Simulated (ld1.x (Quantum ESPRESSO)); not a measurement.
Building the PAW potential for Mn (Z = 25) (PW91, scalar-relativistic).

- Element: Mn
- Generator: ld1.x (Quantum ESPRESSO) 7.5
- Type: PAW
- Functional: PW91
- Relativity: scalar-relativistic
- Frozen core: [Ne] 3s2
- Valence charge: 13
- Reference configuration: 3p6 3d5 4s1 4p0 (charge +1)
- Partial waves: 4s (bound): rcut 1.65, rcutus 2.00 bohr; 4s channel at 2.7 Ry: rcut 1.65, rcutus 2.00 bohr; 3p (bound): rcut 1.50, rcutus 1.65 bohr; 4p (bound, empty): rcut 1.50, rcutus 1.65 bohr; 3d (bound): rcut 1.30, rcutus 1.65 bohr; 3d channel at 3.35 Ry: rcut 1.30, rcutus 1.65 bohr
- Local potential: all-electron potential smoothed inside 1.45 bohr (lloc = -1)
- Core correction: a·sin(br)/r model core inside 1.30 bohr
- Augmentation charge: GAUSS, radius 1.40 bohr

All-electron outer shells of the reference configuration (PW91, scalar-relativistic, ld1.x):

```json
{"shell": "3s", "level (eV)": "-94.12", "outermost node (bohr)": "0.34", "outermost maximum (bohr)": "0.74"}
{"shell": "3p", "level (eV)": "-62.89", "outermost node (bohr)": "0.31", "outermost maximum (bohr)": "0.75"}
{"shell": "3d", "level (eV)": "-15.00", "outermost node (bohr)": "–", "outermost maximum (bohr)": "0.76"}
{"shell": "4s", "level (eV)": "-11.93", "outermost node (bohr)": "1.05", "outermost maximum (bohr)": "2.38"}
{"shell": "4p", "level (eV)": "-7.25", "outermost node (bohr)": "1.15", "outermost maximum (bohr)": "2.95"}
```

Question: Does the generator finish with these settings?

Answer: No. ld1.x (Quantum ESPRESSO) 7.5 stopped with "run_pseudo: Errors in PS-KS equation": the pseudo-atom solver did not find the valence states with the expected number of nodes, which is the usual sign of a ghost state. Before that it printed "Warning: n=1, l=0 expected 0 nodes, found 1".

The run behind this lasted 0.77 s of wall time on one thread (processor not recorded).
